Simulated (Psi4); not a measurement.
Input for Psi4:
```
memory 2 GB

molecule mol {
-1 1
  C    -0.031589    1.108495    0.006189
  S     0.019821   -0.695564   -0.003883
  H    -1.068375    1.463682   -0.032915
  H     0.434815    1.501210    0.917701
  H     0.505949    1.513161   -0.859785
}

set basis cc-pvdz
set reference rhf

energy('mp2')
print_variables()
```

### Question
What does this run give for the total energy, nuclear repulsion energy, MP2 correlation energy, number of basis functions?

### Answer

```json
{
  "total_energy": "-874.841351 Ry",
  "nuclear_repulsion_energy": "48.2298 Eh",
  "MP2 correlation energy": "-0.2915 Eh",
  "number_of_basis_functions": "47"
}
```

The anion is methanethiolate, CH₃S⁻. cc-pVDZ has no diffuse functions, which anions need for a good description.
